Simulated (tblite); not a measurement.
H6Al2O6, singlet, at a GFN2-xTB geometry (such geometries of metal compounds can be far from the true shape); GFN1-xTB with ALPB(water) (tblite 0.6.0).

Here is a job for tblite.
```
$ tblite run mol.xyz --method gfn1 --charge 0 --spin 0 --alpb water --json tblite.json --no-restart

# file mol.xyz
14

Al     1.35687364     0.10069769     0.03531370
Al    -1.35687364    -0.10069769    -0.03531370
O     -0.09048847     1.20743213     0.03386192
H     -0.16160947     2.15643458     0.06047628
O      2.01487826     0.10750758     1.55086135
H      2.79264014     0.15094617     2.08034506
O      2.30547994     0.20976127    -1.31868341
H      2.27973047     0.23429382    -2.26226327
O      0.09048847    -1.20743213    -0.03386192
H      0.16160947    -2.15643458    -0.06047628
O     -2.30547994    -0.20976127     1.31868341
H     -2.27973047    -0.23429382     2.26226327
O     -2.01487826    -0.10750758    -1.55086135
H     -2.79264014    -0.15094617    -2.08034506
```

What the program printed (banner, timings and long lists left out):

```
xTB calculator
 | screened Coulomb repulsion
 | Coulomb electrostatics
 |  * isotropic Klopman-Ohno-Mataga-Nishimoto electrostatics
 |  * onsite third-order electrostatics
 | DFT-D3(BJ) dispersion correction
 | Interactions (3)
 | [1] alpb/gbsa reaction field model
 | [2] cds contribution to solvation
 | [3] empirical free energy shift and standard state/solvent correction

halogen bonding energy    0.0000000000000E+00 Eh
repulsion energy          2.0070861104593E-01 Eh
dispersion energy        -5.0256547888143E-03 Eh
interaction energy        2.6919025122969E-04 Eh
number of electrons       4.8000000000000E+01 e
integral cutoff           4.0000000000000E+01 bohr

------------------------------------------------------------
  cycle        total energy    energy error   density error
------------------------------------------------------------
      1     -33.74507000485  -3.3941022E+01   8.2602334E-01
      2     -34.44293518198  -6.9786518E-01   3.6972528E-01
      3     -34.45546920137  -1.2534019E-02   1.1873379E-01
      4     -34.43798152804   1.7487673E-02   8.2034538E-02
      5     -34.44348327467  -5.5017466E-03   7.4970811E-02
      6     -34.47153954094  -2.8056266E-02   6.3518192E-03
      7     -34.47172769469  -1.8815375E-04   2.2994607E-03
      8     -34.47175145560  -2.3760919E-05   6.4527633E-04
      9     -34.47175342165  -1.9660430E-06   1.5189795E-04
     10     -34.47175353660  -1.1495555E-07   9.6006452E-06
------------------------------------------------------------

electronic energy        -3.4667705683111E+01 Eh
total energy             -3.4471753536602E+01 Eh

Post processing:
 | Mayer-Wiberg bond orders

[Info] JSON dump of results written to 'tblite.json'
```
